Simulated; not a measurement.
Ideal-gas functions of `BC(F)Br` at 400 K and 1 bar, from a frequency run at PBE0-D4/def2-TZVP.

Molar mass 124.75 g/mol, point group C1 (symmetry number 1), electronic degeneracy 1, moments of inertia 52.459, 156.908, 193.268 u Å². Harmonic wavenumbers (cm⁻¹, unscaled): 221, 283, 396, 515, 641, 793, 936, 1009, 1029, 1177, 1249, 1394, 2613, 2714, 3165.

Use S(trans) = R[1.5 ln M + 2.5 ln T − 1.1517]; rotational temperatures θ = 24.2544 K / I; S(rot) = R[ln(√π/σ · √(T³/θAθBθC)) + 1.5]; for each mode x = 1.438777 ν̃/T, S = R[x/(eˣ − 1) − ln(1 − e⁻ˣ)] and H = RT x/(eˣ − 1); 1 cm⁻¹ = 0.0119627 kJ/mol; R = 8.31446 J/(mol·K).

By hand: the entropy, in J/(mol·K).

Translation 175.2. Rotation: θ = 0.4623, 0.1546, 0.1255 K, giving 111.6. Vibration, mode by mode: 10.44, 8.52, 6.04, 4.28, 3.00, 1.95, 1.29, 1.05, 0.99, 0.64, 0.52, 0.33, 0.01, 0.01, 0.00, in all 39.1. Electronic 0.0. Sum 325.9 J/(mol·K).

By hand: H − E and G − E in kJ/mol, counted from the electronic energy.

Zero-point energy ½ × 18135 × 0.0119627 = 108.5; thermal vibration 9.7; translation, rotation and pV give 4 RT = 13.3. H − E = 131.5 kJ/mol, and G − E = 131.5 − 400 × 325.9/1000 = 1.1 kJ/mol.

Vibration gives 12 % of the entropy. The sum counts one conformer and one mirror image; others add a mixing term.

Wall-clock times of runs on this molecule (7 atoms): PBE0-D4/def2-TZVP relaxation, 39 s; PBE0-D4/def2-TZVP vibrational analysis, 2 min. They ran on 2 threads of Arm Neoverse V1. The hosts were shared with other jobs. The program was a development build.
